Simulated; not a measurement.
`C[O][Sn]([OH])([F])[Cl]` + HBr → `[OH][Sn]([F])([Cl])[Br]` + CH₃OH  (ligand exchange at the Sn–O bond)

Program: an electronic-structure code. Geometries: PBE0-D4/def2-TZVP. ΔE: electronic, gas phase. CBS: MP2 limit from def2 TZ/QZ plus the TZ coupled-cluster correction, frozen cores. This one scheme is used for every species. Functionals use def2-TZVPP. B3LYP here is the variant with VWN-RPA as its local correlation; programs differ in this. HSE06 is defined as in plane-wave codes. Elements past krypton have def2 core potentials. For Br, Sn outer-core shells are correlated without core-valence functions, which leaves a few kJ/mol of doubt a bond. Scalar relativity is left out up to krypton. One conformer a species, not always the lowest.

```json
{"level": "LDA (SPW92)", "ΔE (kcal/mol)": "-18.2", "difference from CCSD(T)/CBS": "-0.2"}
{"level": "PBE-D4", "ΔE (kcal/mol)": "-18.6", "difference from CCSD(T)/CBS": "-0.6"}
{"level": "revPBE-D4", "ΔE (kcal/mol)": "-18.0", "difference from CCSD(T)/CBS": "0.0"}
{"level": "BLYP-D4", "ΔE (kcal/mol)": "-17.1", "difference from CCSD(T)/CBS": "0.9"}
{"level": "r2SCAN-D4", "ΔE (kcal/mol)": "-18.4", "difference from CCSD(T)/CBS": "-0.4"}
{"level": "B97M-V", "ΔE (kcal/mol)": "-17.8", "difference from CCSD(T)/CBS": "0.2"}
{"level": "PBE0-D4", "ΔE (kcal/mol)": "-20.0", "difference from CCSD(T)/CBS": "-2.0"}
{"level": "B3LYP-D4", "ΔE (kcal/mol)": "-18.5", "difference from CCSD(T)/CBS": "-0.5"}
{"level": "r2SCANh-D4", "ΔE (kcal/mol)": "-19.0", "difference from CCSD(T)/CBS": "-1.0"}
{"level": "r2SCAN0-D4", "ΔE (kcal/mol)": "-19.9", "difference from CCSD(T)/CBS": "-1.9"}
{"level": "HSE06-D4", "ΔE (kcal/mol)": "-20.1", "difference from CCSD(T)/CBS": "-2.1"}
{"level": "BHLYP-D4", "ΔE (kcal/mol)": "-20.0", "difference from CCSD(T)/CBS": "-2.0"}
{"level": "CAM-B3LYP-D4", "ΔE (kcal/mol)": "-17.6", "difference from CCSD(T)/CBS": "0.4"}
{"level": "ωB97M-V", "ΔE (kcal/mol)": "-18.6", "difference from CCSD(T)/CBS": "-0.6"}
{"level": "B2PLYP", "ΔE (kcal/mol)": "-18.0", "difference from CCSD(T)/CBS": "0.0"}
{"level": "PBE-QIDH", "ΔE (kcal/mol)": "-19.5", "difference from CCSD(T)/CBS": "-1.5"}
{"level": "PBE", "ΔE (kcal/mol)": "-18.9", "difference from CCSD(T)/CBS": "-0.9"}
{"level": "BLYP", "ΔE (kcal/mol)": "-17.7", "difference from CCSD(T)/CBS": "0.3"}
{"level": "PBE0", "ΔE (kcal/mol)": "-20.3", "difference from CCSD(T)/CBS": "-2.3"}
{"level": "B3LYP", "ΔE (kcal/mol)": "-18.9", "difference from CCSD(T)/CBS": "-0.9"}
{"level": "r2SCANh", "ΔE (kcal/mol)": "-19.2", "difference from CCSD(T)/CBS": "-1.2"}
{"level": "r2SCAN0", "ΔE (kcal/mol)": "-20.0", "difference from CCSD(T)/CBS": "-2.0"}
{"level": "HSE06", "ΔE (kcal/mol)": "-20.3", "difference from CCSD(T)/CBS": "-2.3"}
{"level": "BHLYP", "ΔE (kcal/mol)": "-19.9", "difference from CCSD(T)/CBS": "-1.9"}
{"level": "LC-ωPBE", "ΔE (kcal/mol)": "-18.2", "difference from CCSD(T)/CBS": "-0.2"}
{"level": "RPA@PBE/def2-TZVPP", "ΔE (kcal/mol)": "-15.3", "difference from CCSD(T)/CBS": "2.7"}
{"level": "HF/def2-SVP", "ΔE (kcal/mol)": "-20.8", "difference from CCSD(T)/CBS": "-2.8"}
{"level": "MP2/def2-SVP", "ΔE (kcal/mol)": "-16.8", "difference from CCSD(T)/CBS": "1.2"}
{"level": "CCSD/def2-SVP", "ΔE (kcal/mol)": "-17.1", "difference from CCSD(T)/CBS": "0.9"}
{"level": "CCSD(T)/def2-SVP", "ΔE (kcal/mol)": "-16.6", "difference from CCSD(T)/CBS": "1.4"}
{"level": "MP2/def2-TZVPP", "ΔE (kcal/mol)": "-17.5", "difference from CCSD(T)/CBS": "0.5"}
{"level": "SCS-MP2/def2-TZVPP", "ΔE (kcal/mol)": "-16.9", "difference from CCSD(T)/CBS": "1.1"}
{"level": "CCSD/def2-TZVPP", "ΔE (kcal/mol)": "-17.2", "difference from CCSD(T)/CBS": "0.8"}
{"level": "CCSD(T)/def2-TZVPP", "ΔE (kcal/mol)": "-16.6", "difference from CCSD(T)/CBS": "1.4"}
{"level": "HF/def2-QZVPP", "ΔE (kcal/mol)": "-20.6", "difference from CCSD(T)/CBS": "-2.6"}
{"level": "MP2/def2-QZVPP", "ΔE (kcal/mol)": "-18.2", "difference from CCSD(T)/CBS": "-0.2"}
{"level": "SCS-MP2/def2-QZVPP", "ΔE (kcal/mol)": "-17.6", "difference from CCSD(T)/CBS": "0.4"}
{"level": "HF/CBS(def2)", "ΔE (kcal/mol)": "-20.6", "difference from CCSD(T)/CBS": "-2.6"}
{"level": "MP2/CBS(def2)", "ΔE (kcal/mol)": "-18.9", "difference from CCSD(T)/CBS": "-0.9"}
{"level": "CCSD/CBS(def2)", "ΔE (kcal/mol)": "-18.6", "difference from CCSD(T)/CBS": "-0.6"}
{"level": "CCSD(T)/CBS", "ΔE (kcal/mol)": "-18.0", "difference from CCSD(T)/CBS": "0"}
```

Question: What do rigid-rotor, harmonic-oscillator terms from PBE0-D4/def2-TZVP frequencies (298.15 K, 1 bar) make of the CCSD(T)/CBS value? (Estimate.)

Answer: The calculation gave: ΔZPE = +2.7 kcal/mol, ΔH = -15.7 kcal/mol, ΔS = 16 J/(mol·K), ΔG = -16.9 kcal/mol. Modes under 50 cm⁻¹ make the entropy rough.

Largest T1 diagnostic among the species: 0.014.

At CCSD(T), def2-SVP lies +1.4 kcal/mol from the extrapolated value and def2-TZVPP +1.4 kcal/mol. Leaving LDA and LC-ωPBE aside and taking each functional with its dispersion term where it has one, the values spread over 3.0 kcal/mol, from HSE06-D4 to BLYP-D4. In def2-TZVPP, CCSD(T) changes the Hartree–Fock value by +4.1 kcal/mol (the triples alone add +0.6 kcal/mol) and MP2 changes it by +3.3 kcal/mol.

CCSD(T)/CBS has its own doubt, a few kJ/mol and more with outer-core shells, so smaller differences from it don't rank the levels.

Wall times of runs on species here (2 to 10 atoms): revPBE-D4/def2-TZVPP single point (4 runs), 0.59 to 2.7 s each on 2 to 4 threads, plus one NVIDIA H100 GPU for one of the runs; BHLYP-D4/def2-TZVPP single point (4 runs), 0.4 to 3.4 s each on 2 to 4 threads, plus one NVIDIA H100 GPU for one of the runs; r2SCAN0-D4/def2-TZVPP single point (4 runs), 0.9 to 6 s each on 2 to 4 threads, plus one NVIDIA H100 GPU for one of the runs; r2SCAN-D4/def2-TZVPP single point (4 runs), 1.1 to 4.8 s each on 2 to 4 threads, plus one NVIDIA H100 GPU for one of the runs; CCSD(T)/def2-TZVPP single point (4 runs), 0.89 s to 3.5 min each on 2 to 4 threads, plus one NVIDIA H100 GPU for one of the runs; CCSD(T)/def2-QZVPP single point (2 runs), 6.5 to 87 s each on 2 threads. They ran on AMD EPYC 7R13 or Arm Neoverse V2 (where recorded). Some hosts and some GPUs were shared, and the program was a development build.
